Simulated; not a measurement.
Two isomers of CH6GeSSi: A = `[SiH3][C](=S)[GeH3]`, B = `[GeH3][SiH]1CS1`.

Gas-phase electronic energies from the program, PBE0-D4/def2-TZVP geometries. CCSD(T)/CBS is the MP2 limit (def2-TZVPP, def2-QZVPP) plus CCSD(T) − MP2 in def2-TZVPP, frozen cores. DFT in def2-TZVPP. B3LYP here is the variant with VWN-RPA as its local correlation; programs differ in this. For Ge outer-core shells are correlated without core-valence functions, which leaves a few kJ/mol of doubt a bond. Scalar relativity is left out up to krypton.

A:

Z-matrix (Å, degrees):
```
Si
C 1 1.889
H 1 1.483 2 108.6
H 1 1.488 2 110.9 3 120.6
H 1 1.484 2 108.2 3 -119.6
S 2 1.619 1 117.5 3 55.1
Ge 2 1.976 1 123.7 3 -125.4
H 7 1.535 2 107.9 1 -117.1
H 7 1.534 2 107.9 1 124.0
H 7 1.539 2 110.8 1 3.3
```

B:

```xyz
10

Ge   -0.7384   -0.7529    1.4901
Si    0.2300   -0.4744   -0.6514
C     0.5413    1.2330   -1.2864
S     2.1209    0.4252   -0.7506
H    -0.1007   -1.9481    2.2141
H    -0.4918    0.5258    2.3027
H    -2.2528   -1.0010    1.3780
H    -0.0722   -1.5209   -1.6589
H     0.2702    2.0935   -0.6824
H     0.4936    1.4197   -2.3551
```

(1) Which isomer does CCSD(T)/CBS put lower? Give the gap. (Best estimate.)

(2) Give E(B) − E(A) in kcal/mol with HF/def2-TZVPP, B3LYP, ωB97M-V, r2SCAN-D4, PBE-D4, B2PLYP, CCSD/def2-TZVPP. (Best estimate.)

Largest T1 diagnostic: 0.014.

## Answers

(1) Computed: B, by 30.2 kcal/mol.

(2) The program gave: HF/def2-TZVPP -27.0, B3LYP -29.7, ωB97M-V -32.2, r2SCAN-D4 -35.1, PBE-D4 -35.0, B2PLYP -29.4, CCSD/def2-TZVPP -29.1. None reverses the order clearly.

From PBE to PBE0 (25 % exact exchange), in def2-TZVPP and without D4, E(B) − E(A) moves by −2.0 kcal/mol. In def2-TZVPP, CCSD(T) changes the Hartree–Fock value by −1.6 kcal/mol (the triples alone add +0.5 kcal/mol) and MP2 changes it by −3.8 kcal/mol.

Wall times of runs on species here (10 atoms): PBE-D4/def2-TZVPP single point (2 runs), 3.1 s each; PBE0-D4/def2-TZVPP single point (2 runs), 4 to 4.5 s each; r2SCAN-D4/def2-TZVPP single point (2 runs), 7 s each; MP2/def2-QZVPP single point (2 runs), 28 to 29 s each; PBE0-D4/def2-TZVP relaxation (2 runs), 23 to 41 s each; CCSD(T)/def2-TZVPP single point (2 runs), 2.8 to 3 min each. They ran on 4 threads of Arm Neoverse V1. The hosts were shared, so the times are rough. The program was a development build.
